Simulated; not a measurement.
A set of 12 reactions (group exchange), with CCSD(T)/CBS values in kJ/mol:

```
                                                                           reaction      ΔE
                                    `O[Si](O)(O)O` + `C=C` → `C=C[Si](O)(O)O` + H₂O   110.4
                                  `C=CCBr` + `C[O][AlH2]` → `C=CC[O][AlH2]` + `CBr`    -3.9
                                                    `BSCS` + `BOC` → `BOCCS` + `BS`   -21.7
                  `F[SiH2][SiH2]S` + `COC(C)(O)F` → `CO[SiH2]S` + `CC(O)(F)[SiH2]F`   -92.5
                                `FC1([TeH])CO1` + `FCCl` → `FC(Cl)[TeH]` + `FC1CO1`     5.7
                          `[SiH3]C[SiH2]C=S` + `COCO` → `CO[SiH2]C[SiH3]` + `OCC=S`  -121.8
`O[SiH](Cl)[Si](O)(Cl)Cl` + `O[SiH](O)O` → `O[SiH](Cl)[Si](O)(O)O` + `O[SiH](Cl)Cl`     4.9
         `[SiH3]C1=NC1` + `[BH2][SnH2][CH3]` → `[BH2][SnH]([CH3])[SiH3]` + `C1=NC1`   -18.1
                                `ClCCl` + `C[CH2][AlH2]` → `C[CH]([AlH2])CCl` + HCl   -42.9
         `FC1([TeH])CO1` + `[AlH2][CH2][SiH3]` → `[SiH3][CH2][AlH][TeH]` + `FC1CO1`  -180.2
                                              `BCC(C)C` + `C=C` → `C=CCC(C)C` + BH₃    36.2
                                    `CC[Si]O` + `C=CC(C)C` → `CC(C)[Si]O` + `C=CCC`    10.0
```

Calculated with an electronic-structure code (gas phase, PBE0-D4/def2-TZVP geometries, no zero-point term in ΔE). CCSD(T)/CBS is the MP2 limit (def2-TZVPP, def2-QZVPP) plus CCSD(T) − MP2 in def2-TZVPP, frozen cores. This one scheme is used for every species. Functionals use def2-TZVPP. B3LYP here is the variant with VWN-RPA as its local correlation; programs differ in this. def2 core potentials past Kr. For Br, Sn, Te outer-core shells are correlated without core-valence functions, which leaves a few kJ/mol of doubt a bond. Scalar relativity is left out up to krypton. Each species was taken in one conformer, which may not be the lowest.

Task: Give the mean, mean absolute and largest difference (level minus CCSD(T)/CBS, kJ/mol) for: PBE-D4, r2SCAN-D4, PBE0-D4, B3LYP-D4, ωB97X-V, PBE, PBE0, HF/def2-TZVPP, SCS-MP2/def2-TZVPP, CCSD/def2-TZVPP, CCSD(T)/def2-TZVPP, HF/def2-QZVPP, MP2/def2-QZVPP, MP2/CBS(def2). (Best estimate.)

Result: Computed: 
```tsv
level	mean	mean absolute	largest
PBE-D4	2.5	5.6	18.0
r2SCAN-D4	1.6	3.0	10.0
PBE0-D4	1.1	3.7	18.2
B3LYP-D4	1.5	2.2	6.4
ωB97X-V	1.8	2.9	8.4
PBE	3.2	6.0	17.3
PBE0	1.8	4.3	17.5
HF/def2-TZVPP	0.5	7.8	23.5
SCS-MP2/def2-TZVPP	0.2	2.9	8.3
CCSD/def2-TZVPP	0.2	2.4	5.7
CCSD(T)/def2-TZVPP	0.5	2.2	4.4
HF/def2-QZVPP	0.5	8.0	23.9
MP2/def2-QZVPP	-1.3	2.9	-9.4
MP2/CBS(def2)	-1.5	3.0	-10.5
```

The largest T1 diagnostic in the set is 0.016, for `OCC=S` (customary mark 0.02).

CCSD(T)/CBS is a level of theory with its own doubt, and the functionals carry their triple-zeta basis error, so these figures describe this set and don't rank the functionals.

Wall times of runs on species here (2 to 18 atoms): PBE-D4/def2-TZVPP single point (45 runs), 0.25 to 4.8 s each on 2 to 4 threads, plus one NVIDIA H100 GPU for 5 of the runs; r2SCAN-D4/def2-TZVPP single point (45 runs), 0.45 to 9.5 s each on 2 to 4 threads, plus one NVIDIA H100 GPU for 5 of the runs; MP2/def2-QZVPP single point (34 runs), 2.9 to 47 s each on 2 to 4 threads, plus one NVIDIA H100 GPU for 5 of the runs; PBE0-D4/def2-TZVP vibrational analysis (32 runs), 0.8 s to 4.3 min each on 2 to 4 threads, plus one NVIDIA H100 GPU for one of the runs. They ran on various AMD EPYC, Arm Neoverse and Intel Xeon processors (where recorded). Some hosts and some GPUs were shared, and the program was a development build.
